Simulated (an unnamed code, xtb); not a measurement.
Two isomers of C4H4BFO

Structure a: `Bc1ccc(F)o1`, a singlet. Structure b: `Bc1ccoc1F`, a singlet. Both are isolated molecules in the gas phase, relaxed with PBE-D3(BJ)/def2-SVP; the shapes shown needn't be the lowest conformers.

a (Å):

```xyz
11

C    -0.2723   -1.5420    0.1942
C    -1.2771   -2.1146   -0.5960
C    -2.5405   -1.7936   -0.0394
C    -2.2245   -1.0321    1.0747
B     1.2341   -1.5400    0.1035
F    -3.0053   -0.4661    1.9660
O    -0.9238   -0.8611    1.2486
H     1.7457   -2.1401   -0.8219
H     1.9119   -0.9592    0.9262
H    -1.0874   -2.7113   -1.4964
H    -3.5436   -2.0652   -0.3814
```

b (Å):

```xyz
11

C    -0.4705   -1.5834    0.2775
C    -1.5006   -2.4182   -0.3318
C    -2.6856   -1.7485   -0.2495
C    -1.1924   -0.4594    0.6716
B     1.0222   -1.8187    0.4662
F    -0.8149    0.6399    1.2761
O    -2.4925   -0.5210    0.3793
H     1.5321   -2.8511    0.0732
H     1.7093   -0.9754    1.0102
H    -1.3406   -3.4078   -0.7748
H    -3.7156   -1.9523   -0.5556
```

**Question.** Which of the two would you expect CCSD(T)/def2-SVP + ΔMP2/def2-TZVPP electronic energies to favour?

**Answer.** Structure a; the calculation gives E(b) − E(a) = +0.094 eV.

How the difference moves with the method:

```csv
level,geometry,E(b) − E(a) (eV),departure from the last row (eV),"job, with rough time for the two"
GFN2-xTB,GFN2-xTB,+0.114,+0.020,optimisation
HF/STO-3G,GFN2-xTB,+0.038,−0.056,"single point, 2.7 s"
r2SCAN-D4/def2-SVP,GFN2-xTB,+0.156,+0.062,"single point, 12 s"
PBE-D3(BJ)/def2-SVP,PBE-D3(BJ)/def2-SVP,+0.165,+0.071,"optimisation, 1.9 min"
HF/def2-SVP,PBE-D3(BJ)/def2-SVP,+0.037,−0.058,part of the CCSD(T) run
MP2/def2-SVP,PBE-D3(BJ)/def2-SVP,+0.084,−0.010,part of the CCSD(T) run
CCSD(T)/def2-SVP,PBE-D3(BJ)/def2-SVP,+0.061,−0.033,single point
CCSD(T)/def2-SVP + ΔMP2/def2-TZVPP,PBE-D3(BJ)/def2-SVP,+0.094,,"single point, 2.5 min"
```

As drawn, both hold the same kinds of bond in the same numbers.

None of the levels shown reverses the order. The largest departure from CCSD(T)/def2-SVP + ΔMP2/def2-TZVPP is that of PBE-D3(BJ)/def2-SVP, 0.071 eV. The last row adds to CCSD(T) the change of the MP2 difference between the two basis sets, here +0.033 eV.

With thermal terms from frequencies at re-optimised GFN2-xTB minima (ideal gas, soft modes damped towards free rotors, one conformer each, 298.15 K, 1 atm): on the last row, ΔE + ΔZPE = +0.090, ΔH = +0.093, ΔG = +0.086 eV.

The correlated steps freeze 7 core orbitals. Codes used: unnamed code, xtb 6.7.1; the last row on 2 threads of Intel(R) Xeon(R) Processor @ 2.50GHz (Skylake/Cascade Lake) on a shared host.
